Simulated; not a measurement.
Saddle point of C2H10SSi, closed shell (C₂H₈Si (C[SiH2]C) + H₂S → CH₆SSi ([CH3][SiH2][SH]) + CH₄; bonds formed: Si1–S7, C2–H6; bonds broken: Si1–C2, H6–S7), PBE0-D4/def2-TZVP structure:

Si1  (-0.626, -0.122, -0.448)
C2  (0.848, -1.367, 0.531)
H3  (-0.479, -1.164, -1.528)
H4  (-2.025, -0.339, -0.016)
C5  (-0.007, 1.434, -1.260)
H6  (0.348, -0.295, 1.053)
S7  (-0.406, 1.179, 1.789)
H8  (1.401, -1.391, 1.478)
H9  (1.571, -1.305, -0.281)
H10  (0.245, -2.272, 0.466)
H11  (0.002, 1.320, -2.346)
H12  (1.014, 1.644, -0.927)
H13  (-0.622, 2.287, -0.970)
H14  (-1.263, 0.393, 2.458)
(Å)

Energies are electronic, without zero-point energy. Barriers and step energies count from the start structure reached by relaxing down the imaginary mode; all methods use the PBE0-D4 structures, on which another method's saddle can fall below an end. Program: an electronic-structure code. Basis: def2-TZVPP, with def2-QZVPP for the basis limit. Cores are frozen in the correlated methods. B3LYP uses VWN-RPA correlation. Extrapolation: Hartree–Fock as exp(−7.88 √X), correlation as X^−2.97.

```json
{"method": "SPW92", "barrier (kcal/mol)": "38.94", "step energy (kcal/mol)": "-13.56"}
{"method": "PBE-D4", "barrier (kcal/mol)": "45.46", "step energy (kcal/mol)": "-15.20"}
{"method": "BLYP-D4", "barrier (kcal/mol)": "?", "step energy (kcal/mol)": "-14.96"}
{"method": "r2SCAN-D4", "barrier (kcal/mol)": "48.88", "step energy (kcal/mol)": "-15.70"}
{"method": "B97M-V", "barrier (kcal/mol)": "53.79", "step energy (kcal/mol)": "-15.39"}
{"method": "PBE0-D4", "barrier (kcal/mol)": "49.78", "step energy (kcal/mol)": "-15.38"}
{"method": "B3LYP-D4", "barrier (kcal/mol)": "54.38", "step energy (kcal/mol)": "-15.11"}
{"method": "r2SCAN0-D4", "barrier (kcal/mol)": "51.79", "step energy (kcal/mol)": "-15.70"}
{"method": "BHLYP-D4", "barrier (kcal/mol)": "59.58", "step energy (kcal/mol)": "-15.45"}
{"method": "CAM-B3LYP-D4", "barrier (kcal/mol)": "?", "step energy (kcal/mol)": "-14.44"}
{"method": "wB97X-V", "barrier (kcal/mol)": "56.41", "step energy (kcal/mol)": "-14.83"}
{"method": "wB97M-V", "barrier (kcal/mol)": "?", "step energy (kcal/mol)": "-14.61"}
{"method": "B2PLYP", "barrier (kcal/mol)": "56.45", "step energy (kcal/mol)": "-15.30"}
{"method": "PBE-QIDH", "barrier (kcal/mol)": "53.33", "step energy (kcal/mol)": "-15.59"}
{"method": "RPA on PBE", "barrier (kcal/mol)": "57.54", "step energy (kcal/mol)": "-13.94"}
{"method": "HF", "barrier (kcal/mol)": "73.70", "step energy (kcal/mol)": "-16.01"}
{"method": "MP2", "barrier (kcal/mol)": "53.96", "step energy (kcal/mol)": "-15.48"}
{"method": "CCSD", "barrier (kcal/mol)": "60.10", "step energy (kcal/mol)": "-14.44"}
{"method": "CCSD(T)", "barrier (kcal/mol)": "56.84", "step energy (kcal/mol)": "-14.52"}
```

(1) Fill in the withheld barriers. (Judge from chemistry; the value comes from the calculation.)

The T1 diagnostic stays at or below 0.011.

Results:

(1) Computed: CAM-B3LYP-D4 57.33; BLYP-D4 51.08; wB97M-V 54.63 kcal/mol. Each is the energy of the saddle less that of the start structure, by the same method.

For comparison, the barrier by CCSD(T) at an estimated basis limit (MP2 extrapolated from triple and quadruple zeta, plus CCSD(T) − MP2 in triple zeta) is 55.03 kcal/mol.

Labels in which every atom is bracketed show which atoms are joined, not bond orders.

For scale, one of the runs: CCSD(T)/def2-TZVPP, 286 basis functions, launched by `dft run in.yaml --threads 8 --pin off --events-out ev --progress --plain --max-ram 19148MiB`. The run took 91 s on 8 CPU threads of an Arm Neoverse V2 (shared host), with 8.3 GiB of host memory at its peak.
